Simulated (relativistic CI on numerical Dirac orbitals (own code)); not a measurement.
Slater and spin-orbit integrals, Hs CI

Computed by Dirac-Coulomb-Breit CI, KLI orbitals optimised for each configuration, model QED, unscaled Slater integrals (own radial code, finite nucleus).

Slater integrals F^k, G^k are unscaled and averaged over j, outside the closed core 1s2; ζ comes from projecting the Hamiltonian with its Breit term on Σ l·s of the shell.

- 2s2.2p4: F^2(2p,2p) = 2.1653e+06, ζ(2p) = 4.8899e+07 cm⁻¹; <r>(2p) = 0.04116, <r^2>(2p) = 0.00213 (bohr units).
- 2s.2p5: G^1(2s,2p) = 2.5025e+06, ζ(2p) = 4.8899e+07 cm⁻¹; <r>(2s) = 0.04239, <r^2>(2s) = 0.002202, <r>(2p) = 0.04118, <r^2>(2p) = 0.002132 (bohr units).
- 2s2.2p3.3s: F^2(2p,2p) = 2.1735e+06, ζ(2p) = 4.9279e+07, G^1(2p,3s) = 266970 cm⁻¹; <r>(2p) = 0.04101, <r^2>(2p) = 0.002115, <r>(3s) = 0.1046, <r^2>(3s) = 0.01266 (bohr units).

Averages of the first 10 configurations, taken without configuration mixing, which lowers the lowest level and can move excited configurations by several eV; other configurations of the list can lie among them:

```tsv
Configuration	Parity	States	Average energy above the lowest level (eV)
2s2.2p4	even	15	6067.3
2s.2p5	odd	12	12897.8
2p6	even	1	19836.3
2s2.2p3.3s	odd	40	26814.7
2s2.2p3.3p	even	120	28799.4
2s2.2p3.3d	odd	200	30189.4
2p5.3s	odd	12	40511.9
2p5.3p	even	36	42469.7
2s.2p4.3s	even	60	33609.1
2p5.3d	odd	60	43863.2
```

The run behind this took 2.1 s of wall time on one thread (processor not recorded).
